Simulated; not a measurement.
Results of a calculation; reference values are marked as such.
All-electron atom: Og38+ in [Xe] 4f14 5d(3/2: 3, 5/2: 6) 5f(5/2: 3, 7/2: 0) (not the ground configuration). Level of theory: Dirac Kohn-Sham, PBE, spin-unpolarised, spherical densities, finite nucleus; Fermi nuclear charge, rms radius 6.14 fm (estimated from 0.836 A^(1/3) + 0.57 fm) (a radial shooting solver on a logarithmic mesh with Libxc functionals).

Normalised radial functions P(r) = r R(r) (large component), r in bohr:

```
   r/bohr * 4f7/2, o 5p3/2, + 5f7/2 (the largest magnitude, 2.21, reaches the edge; | marks zero, & curves that meet)
0.0008225                             &
 0.001071                             &
 0.001395                             &
 0.001802                             &
 0.002346                             &o
 0.003055                             &o
 0.003977                             &o
 0.005179                             & o
  0.00669                             &  o
 0.008711                             &   o
  0.01134                             &    o
  0.01477                             &     o
  0.01923                             &      o
  0.02484                             &      o
  0.03235                             |&    o
  0.04212                             |+&
  0.05485                         o   |  +*
  0.07085                    o        |    +  *
  0.09226                    o        |       +    *
   0.1201                           o |          +        *
   0.1564                             |        o  +            *
   0.2037                             |        +    o            *
   0.2631                             |+   o                 *
   0.3426                  o+         |               *
   0.4461       o  +                  |      *
   0.5809           &                 | *
   0.7564                  +  o       *
   0.9771                         + o *
    1.272                            +&
    1.657                             &
```

4f7/2: eigenvalue -2415.0 eV, 0 radial nodes, <r> = 0.233 bohr, 90 % of the charge inside 0.351 bohr. 5p3/2: eigenvalue -1670.6 eV, 3 radial nodes at r = 0.0455, 0.127, 0.288 bohr, <r> = 0.473 bohr, 90 % of the charge inside 0.662 bohr. 5f7/2 (empty): eigenvalue -1191.6 eV, 1 radial node at r = 0.271 bohr, <r> = 0.521 bohr, 90 % of the charge inside 0.752 bohr.

Run time: the calculation behind this took 0.19 s of wall time on one thread (processor not recorded).
